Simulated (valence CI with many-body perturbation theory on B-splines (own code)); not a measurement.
Ds68+: what each term of the Hamiltonian does

Calculated by valence CI with perturbative core correlation (CI+MBPT): six valence electrons over a frozen Dirac-Fock core [Kr], radial functions for each j: 7 s, 7 p, 8 d, 6 f, 4 g, 1 h, with the one-electron correlation potential Σ1, the two-electron term Σ2, the three-electron term Σ3, Breit, model QED; selected CI, second order for the rest, scaled by the run's own slope (own B-spline code, finite nucleus).

No measured spectrum was set against this ion. As an estimate, large intervals hold to a few tenths of a per cent, small ones and those within an open d or f shell to about a per cent. Among the levels kept, up to 480 cm⁻¹ of a level comes from second order outside the variational space, and about a tenth of that is noise between levels of different J, which matters for small intervals. The list stops below the first excitations out of the core. Only levels of the ground parity were solved; by the run's estimate the other parity begins above the list, which can be wrong where configurations are misplaced.

Each rung adds one term. CI alone is the Dirac-Coulomb CI over the frozen core; QED comes last and gives the full result, which names the levels. Energies are above (4d3/2^4 4d5/2^2) J=4 on the same rung, in eV.

Levels are named by their leading jj configuration (3d3/2^4 stands for four electrons in 3d with j = 3/2), which in mixed levels can hold well under half, so a name can repeat and another be missing. Letters in brackets count levels of one name in rising energy.

| Level | CI alone |
| --- | --- |
| (4d3/2^4 4d5/2^2) J=2 | 5.23 |
| (4d3/2^4 4d5/2^2) J=0 | 18.64 |
| (4d3/2^3 4d5/2^3) J=3 [a] | 137.32 |
| (4d3/2^3 4d5/2^3) J=4 [a] | 137.85 |
| (4d3/2^3 4d5/2^3) J=1 [a] | 140.44 |
| (4d3/2^3 4d5/2^3) J=5 | 144.31 |
| (4d3/2^3 4d5/2^3) J=6 | 145.16 |
| (4d3/2^3 4d5/2^3) J=2 [a] | 148.42 |
| (4d3/2^3 4d5/2^3) J=3 [b] | 149.85 |
| (4d3/2^3 4d5/2^3) J=0 | 154.78 |
| (4d3/2^3 4d5/2^3) J=1 [b] | 158.93 |
| (4d3/2^3 4d5/2^3) J=4 [b] | 159.99 |
| (4d3/2^3 4d5/2^3) J=3 [c] | 160.30 |
| (4d3/2^3 4d5/2^3) J=2 [b] | 160.52 |

**Question.** What do these energies become with core correlation, Breit and QED?

**Answer.** (4d3/2^4 4d5/2^2) J=2 5.42 (+0.188); (4d3/2^4 4d5/2^2) J=0 19.32 (+0.681); (4d3/2^3 4d5/2^3) J=3 [a] 136.83 (-0.497); (4d3/2^3 4d5/2^3) J=4 [a] 137.02 (-0.831); (4d3/2^3 4d5/2^3) J=1 [a] 140.23 (-0.209); (4d3/2^3 4d5/2^3) J=5 142.67 (-1.643); (4d3/2^3 4d5/2^3) J=6 143.03 (-2.132); (4d3/2^3 4d5/2^3) J=2 [a] 147.42 (-0.992); (4d3/2^3 4d5/2^3) J=3 [b] 148.65 (-1.198); (4d3/2^3 4d5/2^3) J=0 153.62 (-1.160); (4d3/2^3 4d5/2^3) J=1 [b] 158.14 (-0.783); (4d3/2^3 4d5/2^3) J=4 [b] 158.49 (-1.500); (4d3/2^3 4d5/2^3) J=3 [c] 159.03 (-1.268); (4d3/2^3 4d5/2^3) J=2 [b] 159.45 (-1.071).

**Question.** How does the ionisation energy move along the ladder, and which term matters most?

**Answer.** CI alone 4962.5, + Σ1 4965.4, + Σ2 4970.4, + Σ3 4970.1, + Breit 4966.8, + QED 4966.8 eV. The largest step is Σ2, 5.0 eV. NIST lists 4960 ± 50 eV (theoretical).

Run time: the run behind this took 13 min (wall time) on one thread of Intel Xeon at 2.3 GHz. The host was shared, so the time is rough.
